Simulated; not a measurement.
Molecular dynamics of Si₂₄H₆CO

The input (input.yaml):

```yaml
accuracy: low
crystal:
  lattice:
    - [11.518769, 0.0, 0.0]
    - [3.83959, 6.650365, 0.0]
    - [0.0, 0.0, 16.418765]
  atoms:
    - { symbol: H, position: [0.1111111, 0.1666667, 0.0609059] }
    - { symbol: H, position: [0.4444444, 0.1666667, 0.0609059] }
    - { symbol: H, position: [0.7777778, 0.1666667, 0.0609059] }
    - { symbol: H, position: [0.1111111, 0.6666667, 0.0609059] }
    - { symbol: H, position: [0.4444444, 0.6666667, 0.0609059] }
    - { symbol: H, position: [0.7777778, 0.6666667, 0.0609059] }
    - { symbol: Si, position: [0.1111111, 0.1666667, 0.1522648] }
    - { symbol: Si, position: [0.4444444, 0.1666667, 0.1522648] }
    - { symbol: Si, position: [0.7777778, 0.1666667, 0.1522648] }
    - { symbol: Si, position: [0.1111111, 0.6666667, 0.1522648] }
    - { symbol: Si, position: [0.4444444, 0.6666667, 0.1522648] }
    - { symbol: Si, position: [0.7777778, 0.6666667, 0.1522648] }
    - { symbol: Si, position: [-0.11413398, 0.3372123, 0.19880678] }
    - { symbol: Si, position: [0.22324778, 0.33616876, 0.19746314] }
    - { symbol: Si, position: [0.56051479, 0.31835846, 0.20572409] }
    - { symbol: Si, position: [-0.10624686, 0.82310121, 0.20369019] }
    - { symbol: Si, position: [0.22055971, 0.8372744, 0.20179198] }
    - { symbol: Si, position: [0.5531167, 0.83621521, 0.19664806] }
    - { symbol: Si, position: [-0.13982697, 0.40307061, 0.33906033] }
    - { symbol: Si, position: [0.20427237, 0.41241027, 0.3387193] }
    - { symbol: Si, position: [0.51955138, 0.45559352, 0.37493614] }
    - { symbol: Si, position: [-0.13553511, 0.94708982, 0.35149501] }
    - { symbol: Si, position: [0.19244461, 0.87902628, 0.34560331] }
    - { symbol: Si, position: [0.54496903, 0.8879541, 0.33700286] }
    - { symbol: Si, position: [-0.01916639, 0.0910313, 0.41045688] }
    - { symbol: Si, position: [0.30826039, 0.06139299, 0.36915213] }
    - { symbol: Si, position: [0.62756901, 0.12248246, 0.3354704] }
    - { symbol: Si, position: [-0.03627092, 0.60267547, 0.33996332] }
    - { symbol: Si, position: [0.30074103, 0.57123934, 0.41723503] }
    - { symbol: Si, position: [0.65631932, 0.58637864, 0.41582794] }
    - { symbol: C, position: [0.31937775, 1.04652308, 0.4818766] }
    - { symbol: O, position: [0.32163212, 1.04118297, 0.55174427] }
basis:
  ecutwfc: 420.0
kpoints:
  mp_grid: { grid: [1, 2, 1] }
hamiltonian:
  xc: pbe
  pseudopotentials: { kind: paw, paw: { folder: soft_1 } }
scf:
  occupations: { method: fermi_dirac, width: 0.02 }
  lower_state_search: "off"
md:
  timestep: 0.5
  n_steps: 110
  ensemble: nvt_nose_hoover
  temperature: 700.0
  initial_velocities: maxwell_boltzmann
  seed: 614927
  nose_hoover: { tau: 50.0, chain_length: 3 }
  constraints: [{ sites: [0, 1, 2, 3, 4, 5, 6, 7, 8, 9, 10, 11] }]
```

Run as:

```bash
$ dft run input.yaml --threads 1 --pin off --max-ram 3072MiB --backend cpu --events-out ev --progress --plain --runs-dir out
```

It starts from a partly relaxed structure (largest force component 0.06 eV/Å).

Output, in part (step lines):

```
md step     0: t =     0.00 fs  T =   700.0 K  F+E_penalty+E_count = -16162.87687727 eV  E_kin = 1.809640 eV  conserved = -16161.06723728 eV  (12 SCF iters)
md step     1: t =     0.50 fs  T =   698.9 K  F+E_penalty+E_count = -16162.87398190 eV  E_kin = 1.806749 eV  conserved = -16161.06723313 eV  (7 SCF iters)
md step     2: t =     1.00 fs  T =   695.8 K  F+E_penalty+E_count = -16162.86589119 eV  E_kin = 1.798672 eV  conserved = -16161.06721998 eV  (7 SCF iters)
md step     3: t =     1.50 fs  T =   690.7 K  F+E_penalty+E_count = -16162.85284431 eV  E_kin = 1.785650 eV  conserved = -16161.06719872 eV  (7 SCF iters)
md step     4: t =     2.00 fs  T =   683.9 K  F+E_penalty+E_count = -16162.83520670 eV  E_kin = 1.768047 eV  conserved = -16161.06717190 eV  (7 SCF iters)
md step     5: t =     2.50 fs  T =   675.5 K  F+E_penalty+E_count = -16162.81342862 eV  E_kin = 1.746314 eV  conserved = -16161.06714227 eV  (2 SCF iters)
md step     6: t =     3.00 fs  T =   665.7 K  F+E_penalty+E_count = -16162.78799876 eV  E_kin = 1.720942 eV  conserved = -16161.06711239 eV  (3 SCF iters)
md step     7: t =     3.50 fs  T =   654.7 K  F+E_penalty+E_count = -16162.75939845 eV  E_kin = 1.692413 eV  conserved = -16161.06708521 eV  (2 SCF iters)
[... lines left out ...]
```

The steps, from the saved trajectory:

```json
{"time (fs)": "0.0", "T (K)": "700", "potential energy less start (eV)": "0.000", "conserved less start (meV/atom)": "0.00"}
{"time (fs)": "1.5", "T (K)": "691", "potential energy less start (eV)": "0.024", "conserved less start (meV/atom)": "0.00"}
{"time (fs)": "3.0", "T (K)": "666", "potential energy less start (eV)": "0.089", "conserved less start (meV/atom)": "0.00"}
{"time (fs)": "4.5", "T (K)": "630", "potential energy less start (eV)": "0.183", "conserved less start (meV/atom)": "0.01"}
{"time (fs)": "6.0", "T (K)": "586", "potential energy less start (eV)": "0.296", "conserved less start (meV/atom)": "0.01"}
{"time (fs)": "7.5", "T (K)": "535", "potential energy less start (eV)": "0.427", "conserved less start (meV/atom)": "0.01"}
{"time (fs)": "9.0", "T (K)": "478", "potential energy less start (eV)": "0.578", "conserved less start (meV/atom)": "0.01"}
{"time (fs)": "10.5", "T (K)": "414", "potential energy less start (eV)": "0.744", "conserved less start (meV/atom)": "0.01"}
{"time (fs)": "12.0", "T (K)": "350", "potential energy less start (eV)": "0.911", "conserved less start (meV/atom)": "0.01"}
{"time (fs)": "13.5", "T (K)": "293", "potential energy less start (eV)": "1.062", "conserved less start (meV/atom)": "0.02"}
{"time (fs)": "15.0", "T (K)": "245", "potential energy less start (eV)": "1.190", "conserved less start (meV/atom)": "0.01"}
{"time (fs)": "16.5", "T (K)": "205", "potential energy less start (eV)": "1.297", "conserved less start (meV/atom)": "0.01"}
{"time (fs)": "18.0", "T (K)": "172", "potential energy less start (eV)": "1.385", "conserved less start (meV/atom)": "0.02"}
{"time (fs)": "19.5", "T (K)": "149", "potential energy less start (eV)": "1.449", "conserved less start (meV/atom)": "0.02"}
{"time (fs)": "21.0", "T (K)": "138", "potential energy less start (eV)": "1.479", "conserved less start (meV/atom)": "0.02"}
{"time (fs)": "22.5", "T (K)": "143", "potential energy less start (eV)": "1.472", "conserved less start (meV/atom)": "0.02"}
{"time (fs)": "24.0", "T (K)": "159", "potential energy less start (eV)": "1.433", "conserved less start (meV/atom)": "0.01"}
{"time (fs)": "25.5", "T (K)": "184", "potential energy less start (eV)": "1.376", "conserved less start (meV/atom)": "0.01"}
{"time (fs)": "27.0", "T (K)": "214", "potential energy less start (eV)": "1.307", "conserved less start (meV/atom)": "0.01"}
{"time (fs)": "28.5", "T (K)": "249", "potential energy less start (eV)": "1.226", "conserved less start (meV/atom)": "0.01"}
{"time (fs)": "30.0", "T (K)": "292", "potential energy less start (eV)": "1.128", "conserved less start (meV/atom)": "0.01"}
{"time (fs)": "31.5", "T (K)": "341", "potential energy less start (eV)": "1.018", "conserved less start (meV/atom)": "0.01"}
{"time (fs)": "33.0", "T (K)": "390", "potential energy less start (eV)": "0.909", "conserved less start (meV/atom)": "0.01"}
{"time (fs)": "34.5", "T (K)": "435", "potential energy less start (eV)": "0.815", "conserved less start (meV/atom)": "0.01"}
{"time (fs)": "36.0", "T (K)": "474", "potential energy less start (eV)": "0.737", "conserved less start (meV/atom)": "0.01"}
{"time (fs)": "37.5", "T (K)": "510", "potential energy less start (eV)": "0.670", "conserved less start (meV/atom)": "0.01"}
{"time (fs)": "39.0", "T (K)": "543", "potential energy less start (eV)": "0.613", "conserved less start (meV/atom)": "0.01"}
{"time (fs)": "40.5", "T (K)": "571", "potential energy less start (eV)": "0.570", "conserved less start (meV/atom)": "0.01"}
{"time (fs)": "42.0", "T (K)": "589", "potential energy less start (eV)": "0.552", "conserved less start (meV/atom)": "0.00"}
{"time (fs)": "43.5", "T (K)": "595", "potential energy less start (eV)": "0.565", "conserved less start (meV/atom)": "0.01"}
{"time (fs)": "45.0", "T (K)": "589", "potential energy less start (eV)": "0.607", "conserved less start (meV/atom)": "0.01"}
{"time (fs)": "46.5", "T (K)": "577", "potential energy less start (eV)": "0.666", "conserved less start (meV/atom)": "0.01"}
{"time (fs)": "48.0", "T (K)": "559", "potential energy less start (eV)": "0.736", "conserved less start (meV/atom)": "0.01"}
{"time (fs)": "49.5", "T (K)": "535", "potential energy less start (eV)": "0.821", "conserved less start (meV/atom)": "0.01"}
{"time (fs)": "51.0", "T (K)": "502", "potential energy less start (eV)": "0.925", "conserved less start (meV/atom)": "0.01"}
{"time (fs)": "52.5", "T (K)": "464", "potential energy less start (eV)": "1.043", "conserved less start (meV/atom)": "0.01"}
{"time (fs)": "54.0", "T (K)": "424", "potential energy less start (eV)": "1.161", "conserved less start (meV/atom)": "0.02"}
```

The run went to its last step. The conserved energy stayed within 0.019 meV per atom of its start (net change 0.016 meV per atom), so the integration is sound. The mean temperature of the second half is 32 % below the set value. A run of 0.055 ps of so small a system gives no equilibrium averages. Limits of this set-up: coarse k mesh, thin slab, slab without dipole correction, no dispersion correction for a molecule that may bind weakly, low accuracy level.

Mean squared displacements from the first frame to the last: H 0.00 Å², Si 0.02 Å², C 0.05 Å², O 0.10 Å².

Last frame:

```xyz
32
Lattice="11.5188 0.0000 0.0000 3.8396 6.6504 0.0000 0.0000 0.0000 16.4188" Properties=species:S:1:pos:R:3
H 1.920 1.108 1.000
H 5.759 1.108 1.000
H 9.599 1.108 1.000
H 3.840 4.434 1.000
H 7.679 4.434 1.000
H 11.519 4.434 1.000
Si 1.920 1.108 2.500
Si 5.759 1.108 2.500
Si 9.599 1.108 2.500
Si 3.840 4.434 2.500
Si 7.679 4.434 2.500
Si 11.519 4.434 2.500
Si -0.037 2.246 3.257
Si 3.801 2.245 3.150
Si 7.632 2.155 3.367
Si 1.944 5.456 3.324
Si 5.898 5.656 3.322
Si 9.640 5.625 3.246
Si -0.052 2.578 5.550
Si 3.993 2.805 5.454
Si 7.832 3.185 5.892
Si 2.088 6.191 5.721
Si 5.611 5.883 5.799
Si 9.838 5.939 5.596
Si 0.216 0.488 6.902
Si 3.835 0.465 6.210
Si 7.760 0.760 5.471
Si 1.962 3.846 5.595
Si 5.920 3.712 6.755
Si 10.007 3.885 6.857
C 7.820 7.020 8.088
O 7.901 7.056 9.258
```

Run time: 9.6 min on 1 thread of Intel(R) Xeon(R) 6975P-C (Granite Rapids), with other jobs on the host, peak memory 1.5 GiB.
